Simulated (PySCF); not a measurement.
Isomers C8H14OSi:

A. SMILES C1C([C@@]2([SiH3])[C@H](C(C)=O)C2)C1
B. `O=C([C@@H]1[C@H](C(=C)C)C[SiH2]1)C`
C. `C#C[Si@]1(C)C[C@H](OCC)C1`

Spectrum 1. 13C{1H} NMR (computed): δ 219.5 (C), 161.4 (C), 115.5 (CH2), 50.3 (CH), 41.9 (CH), 37.6 (CH3), 27.1 (CH3), 13.4 (CH2).

Spectrum 2. 13C{1H} NMR (computed): δ 218.8 (C), 32.8 (CH2), 31.1 (CH), 30.0 (CH3), 22.8 (C), 17.5 (CH), 7.1 (CH2), 1.3 (CH2).

Spectrum 3. 13C{1H} NMR (computed): δ 103.9 (CH), 91.6 (C), 74.4 (CH), 67.1 (CH2), 28.3 (CH2), 18.1 (CH3), -0.1 (CH3).

[PySCF 2.14.0 with density-fitted response routines: σ from GIAO-PBE0/pcSseg-1; coordinates at the GFN2-xTB level; no relativistic terms; isolated molecule; one computed conformer; one averaged value for each set of equivalent atoms]

Referencing at the same level of theory: 13C (σ = 186.93 ppm) vs TMS. Shifts are as computed. Against solution values, carbons near 30 ppm lie about +3 ppm off and those near 130 ppm about +5 ppm. Of 1211 compounds with measured shifts, 218 miss one by over three times the rms of a fit or turn the order of signals round; such compounds aren't used in these exercises.

Match each spectrum to its structure.

## Answers

1–B, 2–A, 3–C.

- Spectrum 1 (B): 8 13C signals; δC 219.5 is a ketone carbonyl carbon; δC 161.4 is a fully substituted alkene carbon.
- Spectrum 2 (A): 8 13C signals; δC 218.8 is a ketone carbonyl carbon; δC 32.8 is a three-membered-ring carbon.
- Spectrum 3 (C): 7 13C signals; δC 103.9 is a terminal alkyne carbon; δC 91.6 is an alkyne carbon.

Time and hardware: 3 timed runs behind this (PBE0/pcSseg-1 NMR shielding; inputs of 24 atoms) needed 2.2 to 4.1 min of wall time each, on one thread of Arm Neoverse N1 or Intel Xeon at 2.5 GHz. The hosts were shared with other jobs, which can slow a run.
